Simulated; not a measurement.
Consider the ligand exchange at the Si–C bond: `F[SiH2]C(F)[SiH3]` + `C#CO` → `C#CO[SiH2]F` + `FC[SiH3]`.

Calculated with an electronic-structure code (gas phase, PBE0-D4/def2-TZVP geometries, no zero-point term in ΔE). CBS: MP2 limit from def2 TZ/QZ plus the TZ coupled-cluster correction, frozen cores. This one scheme is used for every species. DFT in def2-TZVPP. Each species was taken in one conformer, which may not be the lowest.

CCSD(T)/CBS gives -1.21 eV.

**Question.** Another level gave -1.26 eV. Which?
A. PBE/def2-TZVPP
B. MP2/def2-TZVPP
C. HF/def2-TZVPP
D. ωB97X-V/def2-TZVPP

**Answer.** B. MP2/def2-TZVPP -1.26, PBE -1.07, ωB97X-V -1.16, HF/def2-TZVPP -1.42 eV.

Largest T1 diagnostic among the species: 0.013.

The D4 term adds +0.05 eV with B3LYP and +0.03 eV with PBE0; it sums over pairs of atoms, weighted by their polarisabilities, and B3LYP, whose exchange is more repulsive, gets the larger term. In def2-TZVPP, CCSD(T) changes the Hartree–Fock value by +0.20 eV (the triples alone add +0.03 eV) and MP2 changes it by +0.16 eV.

B3LYP here is the variant with VWN-RPA as its local correlation; programs differ in this.

CCSD(T)/CBS has its own doubt, a few kJ/mol and more with outer-core shells, so smaller differences from it don't rank the levels.

Wall times of runs on species here (5 to 11 atoms): PBE0-D4/def2-TZVPP single point (4 runs), 0.45 to 11 s each; CCSD(T)/def2-TZVPP single point (4 runs), 2.7 s to 3.3 min each. They ran on 2 to 4 threads of various Arm Neoverse and Intel Xeon processors. The hosts were shared, so the times are rough. The program was a development build.
